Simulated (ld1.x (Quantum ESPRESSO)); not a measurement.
## PBEsol PAW dataset for Co (Z = 27), scalar-relativistic all-electron reference.

Input for ld1.x (Quantum ESPRESSO) 7.5:

```
&input
   title='Co', zed=27., rel=1, dft='PBESOL', iswitch=3,
   config='[Ar] 3d7 4s1 4p1',
   nld=3, rlderiv=2.45, eminld=-3.0, emaxld=5.0, deld=0.02
 /
 &inputp
   pseudotype=3, lpaw=.true., tm=.true., lloc=-1, rcloc=2.00,
   nlcc=.true.,
   which_augfun='BESSEL', rmatch_augfun=1.40,
   file_pseudopw='Co.UPF', file_wfcaegen='ae.wfc', file_wfcncgen='nc.wfc', file_beta='beta', file_chi='chi', file_wfcusgen='us.wfc'
 /
6
4S  1  0   1.00   0.00  2.00  2.25  0.0
4S  1  0   0.00   0.25  2.00  2.25  0.0
4P  2  1   1.00   0.00  1.60  2.10  0.0
4P  2  1   0.00   2.50  1.60  2.10  0.0
3D  3  2   7.00   0.00  1.35  1.80  0.0
3D  3  2   0.00  -0.20  1.35  1.80  0.0
 &test
   configts(1)='3d7 4s1 4p1'
 /
```

Command:

```bash
ld1.x < Co.in > Co.out
```

Resulting log (shortened: banner, matrices, multipoles, cross overlaps and the repeated all-electron block are left out):

```
Program LD1 v.7.5
     --------------------------- All-electron run ----------------------------

     Co
     scalar relativistic calculation

     atomic number is 27.00
     dft =PBESOL   lsd =0 sic =0 latt =0  beta=0.20 tr2=1.0E-14
     Exchange-correlation= PBESOL
                           (   1   4  10   8   0   0   0)
     mesh =1193 r(mesh) =  99.89935 a.u. xmin = -7.00 dx = 0.01250
     1 Ry =  13.60569312 eV, c = 137.03599908

     n l     nl                  e(Ry)          e(Ha)          e(eV)
     1 0     1S 1( 2.00)      -557.6643      -278.8321     -7587.4087
     2 0     2S 1( 2.00)       -66.1361       -33.0680      -899.8272
     2 1     2P 1( 6.00)       -56.6831       -28.3415      -771.2126
     3 0     3S 1( 2.00)        -7.6431        -3.8216      -103.9898
     3 1     3P 1( 6.00)        -4.9514        -2.4757       -67.3676
     3 2     3D 1( 7.00)        -0.7370        -0.3685       -10.0275
     4 0     4S 1( 1.00)        -0.4876        -0.2438        -6.6337
     4 1     4P 1( 1.00)        -0.1556        -0.0778        -2.1165

     final scf error:  9.6E-15 reached in  31 iterations

     Etot =   -2783.483325 Ry,   -1391.741662 Ha,  -37871.219933 eV

     Ekin =    2819.106275 Ry,    1409.553137 Ha,   38355.894857 eV
     Encl =   -6667.538510 Ry,   -3333.769255 Ha,  -90716.482846 eV
     Eh   =    1180.920568 Ry,     590.460284 Ha,   16067.242849 eV
     Exc  =    -115.971658 Ry,     -57.985829 Ha,   -1577.874792 eV

     normalization and overlap integrals

     s(1S/1S) =  1.000000  <r> =   0.0562  <r2> =    0.0043  r(max) =   0.0366
     s(2S/2S) =  1.000000  <r> =   0.2557  <r2> =    0.0772  r(max) =   0.2131
     s(2P/2P) =  1.000000  <r> =   0.2251  <r2> =    0.0622  r(max) =   0.1723
     s(3S/3S) =  1.000000  <r> =   0.7745  <r2> =    0.6930  r(max) =   0.6731
     s(3P/3P) =  1.000000  <r> =   0.8167  <r2> =    0.7877  r(max) =   0.6816
     s(3D/3D) =  1.000000  <r> =   1.0588  <r2> =    1.5066  r(max) =   0.6648
     s(4S/4S) =  1.000000  <r> =   2.8067  <r2> =    9.1615  r(max) =   2.2629
     s(4P/4P) =  1.000000  <r> =   4.0403  <r2> =   19.5472  r(max) =   3.0931

     ------------------------ End of All-electron run ------------------------

     --------------------- Generating PAW atomic setup --------------------

      Generating local potential from pseudized AE potential:
      Matching radius rcloc =   2.0000

      Local pseudo, rcloc= 2.022 Estimated cut-off energy=     5.95 Ry

      Computing core charge for nlcc:

       r > 0.44 : true rho core
       r < 0.44 : rho core = a sin(br)/r    a=  24.74  b=   4.64

      Integrated core pseudo-charge :   9.74
      Wfc-us  4S rcutus= 2.235  Estimated cut-off energy=     8.85 Ry
      Wfc-us  4S rcutus= 2.235  Estimated cut-off energy=    10.07 Ry
      Wfc-us  4P rcutus= 2.126  Estimated cut-off energy=    15.61 Ry
      Wfc-us  4P rcutus= 2.126  Estimated cut-off energy=    20.18 Ry
      Wfc-us  3D rcutus= 1.785  Estimated cut-off energy=    36.90 Ry
      Wfc-us  3D rcutus= 1.785  Estimated cut-off energy=    50.80 Ry

     Required augmentation: BESSEL   radius:    1.400000
     Suggested rho cutoff for augmentation:  50.13 Ry

     Estimated PAW energy = -158.630165 Ryd

     ------------------- End of pseudopotential generation -------------------

     Computing logarithmic derivative in   2.45452
     Computing logarithmic derivative in   2.45452
     Computing the partial wave expansion
     R is outside the sphere for l=    0 j= 0.00
     R is outside the sphere for l=    0 j= 0.00
     R is outside the sphere for l=    1 j= 0.00
     R is outside the sphere for l=    1 j= 0.00
     R is outside the sphere for l=    2 j= 0.00
     R is outside the sphere for l=    2 j= 0.00

     ---------------------- Testing the pseudopotential ----------------------

     Co
     scalar relativistic calculation

     atomic number is 27.00   valence charge is  9.00
     dft = SLA  PW   PSX  PSC   lsd =0 sic =0 latt =0  beta=0.20 tr2=1.0E-14
     mesh =1193 r(mesh) =  99.89935 xmin = -7.00 dx = 0.01250

     n l     nl             e AE (Ry)        e PS (Ry)    De AE-PS (Ry)
     3 2     3D   1( 7.00)       -0.73701       -0.73701        0.00000
     1 0     4S   1( 1.00)       -0.48757       -0.48757        0.00000
     2 1     4P   1( 1.00)       -0.15556       -0.15556       -0.00000

     eps = 5.5E-16  iter =  4

     Etot =   -2783.483325 Ry,   -1391.741662 Ha,  -37871.219933 eV
     Etotps =  -158.630170 Ry,     -79.315085 Ha,   -2158.273419 eV

     Ekin =     116.721184 Ry,      58.360592 Ha,    1588.072605 eV
     Encl =    -214.025780 Ry,    -107.012890 Ha,   -2911.969082 eV
     Ehrt =      54.646079 Ry,      27.323040 Ha,     743.497783 eV
     Ecxc =    -115.971653 Ry,     -57.985827 Ha,   -1577.874724 eV
     (Ecc =     -19.221753 Ry,      -9.610877 Ha,    -261.525275 eV)

     ---------------------- End of pseudopotential test ----------------------
```

Generation and configuration tests took about 2.2 s on one core of a shared server CPU.

Transferability test of the new file with ld1.x, input:

```
&input
   title='Co', zed=27., rel=1, dft='PBESOL', iswitch=2,
   config='[Ar] 3d7 4s1 4p1'
 /
 &test
   file_pseudo='Co.UPF', nconf=8,
   configts(1)='3d7 4s1 4p1',
   configts(2)='3d7 4s2 4p0',
   configts(3)='3d7 4s1 4p0',
   configts(4)='3d7 4s0 4p0',
   configts(5)='3d7 4s0 4p2',
   configts(6)='3d5 4s0 4p0',
   configts(7)='3d6 4s2 4p0',
   configts(8)='3d6 4s2 4p1'
 /
```

```bash
ld1.x < Co.test.in > Co.test.out
```

Pseudopotential blocks of its output, shortened (energy terms left out; the distinct warnings before each block abridged to one line each):

```
     ---------------------- Testing the pseudopotential ----------------------

     n l     nl             e AE (Ry)        e PS (Ry)    De AE-PS (Ry)
     3 2     3D   1( 7.00)       -0.73701       -0.73701        0.00000
     1 0     4S   1( 1.00)       -0.48757       -0.48757        0.00000
     2 1     4P   1( 1.00)       -0.15556       -0.15556       -0.00000

     eps = 5.5E-16  iter =  4

     Etot =   -2783.483325 Ry,   -1391.741663 Ha,  -37871.219934 eV
     Etotps =  -158.630170 Ry,     -79.315085 Ha,   -2158.273419 eV

     ---------------------- End of pseudopotential test ----------------------

          ---------------------- Testing the pseudopotential ----------------------

     n l     nl             e AE (Ry)        e PS (Ry)    De AE-PS (Ry)
     3 2     3D   1( 7.00)       -0.60486       -0.60529        0.00043
     1 0     4S   1( 2.00)       -0.40343       -0.40332       -0.00011
     2 1     4P   1( 0.00)       -0.09167       -0.09165       -0.00002

     eps = 4.9E-15  iter =  9

     Etot =   -2783.805460 Ry,   -1391.902730 Ha,  -37875.602796 eV
     Etotps =  -158.952292 Ry,     -79.476146 Ha,   -2162.656103 eV
     dEtot_ae =      -0.322134 Ry
     dEtot_ps =      -0.322121 Ry,   Delta E=      -0.000013 Ry

     ---------------------- End of pseudopotential test ----------------------

          ---------------------- Testing the pseudopotential ----------------------

     n l     nl             e AE (Ry)        e PS (Ry)    De AE-PS (Ry)
     3 2     3D   1( 7.00)       -1.24860       -1.24777       -0.00083
     1 0     4S   1( 1.00)       -0.93769       -0.93782        0.00013
     2 1     4P   1( 0.00)       -0.54515       -0.54524        0.00009

     eps = 8.5E-17  iter =  9

     Etot =   -2783.140642 Ry,   -1391.570321 Ha,  -37866.557492 eV
     Etotps =  -158.287420 Ry,     -79.143710 Ha,   -2153.610060 eV
     dEtot_ae =       0.342683 Ry
     dEtot_ps =       0.342751 Ry,   Delta E=      -0.000067 Ry

     ---------------------- End of pseudopotential test ----------------------

          ---------------------- Testing the pseudopotential ----------------------

     n l     nl             e AE (Ry)        e PS (Ry)    De AE-PS (Ry)
     3 2     3D   1( 7.00)       -1.98701       -1.98524       -0.00177
     1 0     4S   1( 0.00)       -1.52376       -1.52454        0.00078
     2 1     4P   1( 0.00)       -1.06215       -1.06278        0.00063

     eps = 4.1E-15  iter =  9

     Etot =   -2781.913433 Ry,   -1390.956717 Ha,  -37849.860468 eV
     Etotps =  -157.059684 Ry,     -78.529842 Ha,   -2136.905860 eV
     dEtot_ae =       1.569892 Ry
     dEtot_ps =       1.570487 Ry,   Delta E=      -0.000595 Ry

     ---------------------- End of pseudopotential test ----------------------

          ---------------------- Testing the pseudopotential ----------------------

     n l     nl             e AE (Ry)        e PS (Ry)    De AE-PS (Ry)
     3 2     3D   1( 7.00)       -0.85050       -0.85003       -0.00047
     1 0     4S   1( 0.00)       -0.55418       -0.55430        0.00012
     2 1     4P   1( 2.00)       -0.20549       -0.20551        0.00002

     eps = 2.1E-15  iter =  9

     Etot =   -2783.142810 Ry,   -1391.571405 Ha,  -37866.586991 eV
     Etotps =  -158.289576 Ry,     -79.144788 Ha,   -2153.639392 eV
     dEtot_ae =       0.340515 Ry
     dEtot_ps =       0.340595 Ry,   Delta E=      -0.000080 Ry

     ---------------------- End of pseudopotential test ----------------------

          Warning: n=3, l=2 expected 0 nodes, found 1
     ---------------------- Testing the pseudopotential ----------------------

     n l     nl             e AE (Ry)        e PS (Ry)    De AE-PS (Ry)
     3 2     3D   1( 5.00)       -4.84475       -5.00115        0.15641  !
     1 0     4S   1( 0.00)       -3.30232       -3.34407        0.04176  !
     2 1     4P   1( 0.00)       -2.65753       -2.69077        0.03325  !

     eps = 5.6E-15  iter =  8

     Etot =   -2775.213964 Ry,   -1387.606982 Ha,  -37758.709539 eV
     Etotps =  -150.243114 Ry,     -75.121557 Ha,   -2044.161706 eV
     dEtot_ae =       8.269362 Ry
     dEtot_ps =       8.387056 Ry,   Delta E=      -0.117695 Ry

     ---------------------- End of pseudopotential test ----------------------

          ---------------------- Testing the pseudopotential ----------------------

     n l     nl             e AE (Ry)        e PS (Ry)    De AE-PS (Ry)
     3 2     3D   1( 6.00)       -1.67709       -1.70593        0.02884  !
     1 0     4S   1( 2.00)       -1.06994       -1.07110        0.00116
     2 1     4P   1( 0.00)       -0.63440       -0.63479        0.00039

     eps = 3.4E-15  iter = 12

     Etot =   -2782.687489 Ry,   -1391.343744 Ha,  -37860.392029 eV
     Etotps =  -157.822162 Ry,     -78.911081 Ha,   -2147.279898 eV
     dEtot_ae =       0.795836 Ry
     dEtot_ps =       0.808009 Ry,   Delta E=      -0.012173 Ry

     ---------------------- End of pseudopotential test ----------------------

          ---------------------- Testing the pseudopotential ----------------------

     n l     nl             e AE (Ry)        e PS (Ry)    De AE-PS (Ry)
     3 2     3D   1( 6.00)       -1.11590       -1.14311        0.02721  !
     1 0     4S   1( 2.00)       -0.57290       -0.57325        0.00035
     2 1     4P   1( 1.00)       -0.19249       -0.19226       -0.00024

     eps = 3.9E-15  iter = 18

     Etot =   -2783.093167 Ry,   -1391.546584 Ha,  -37865.911564 eV
     Etotps =  -158.227897 Ry,     -79.113948 Ha,   -2152.800206 eV
     dEtot_ae =       0.390158 Ry
     dEtot_ps =       0.402274 Ry,   Delta E=      -0.012116 Ry

     ---------------------- End of pseudopotential test ----------------------
```
